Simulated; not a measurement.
Results of a calculation; reference values are marked as such.
Initial-state core-level shifts of the mendelevium ion Md3+ when its valence configuration changes from [Rn] 5f12. Code: a radial shooting solver on a logarithmic mesh with Libxc functionals. Model: Dirac Kohn-Sham, LDA (Slater exchange, Perdew-Wang correlation), spin-unpolarised, spherical densities, finite nucleus; open shells fill j = l - 1/2 first; Fermi nuclear charge, rms radius 5.89 fm (estimated from 0.836 A^(1/3) + 0.57 fm). Shifts are changes of the shell-averaged eigenvalues in eV (positive: less bound); the change of the density at the nucleus, which sets a Mossbauer isomer shift, is in e/bohr^3, on a base of 1.322e+07.

valence	3s	5p	5d	6s	density at nucleus
5f11 7s1	-8.573	-8.252	-7.992	-6.143	+898
5f11.5 7s0.5	-4.207	-4.065	-3.942	-3.052	+432
5f10.5 7s0.5 7p1	-14.070	-13.529	-13.116	-10.223	+824
5f11 6d0.5 7s0.5	-7.439	-7.123	-6.856	-5.020	+556
5f10 6d2	-12.987	-12.241	-11.647	-7.802	+473
5f11 6d1	-6.319	-6.007	-5.733	-3.908	+227
5f10 7p2	-19.679	-18.873	-18.291	-14.276	+735
5f10 7s0.5 7p1.5	-19.207	-18.402	-17.821	-13.818	+1043
5f8.5 7s0.5 7p3	-36.274	-34.384	-33.206	-25.462	+1688

Time and hardware: 10 timed runs behind this took 0.21 to 0.23 s of wall time each (median 0.22 s), on one thread (processor not recorded).
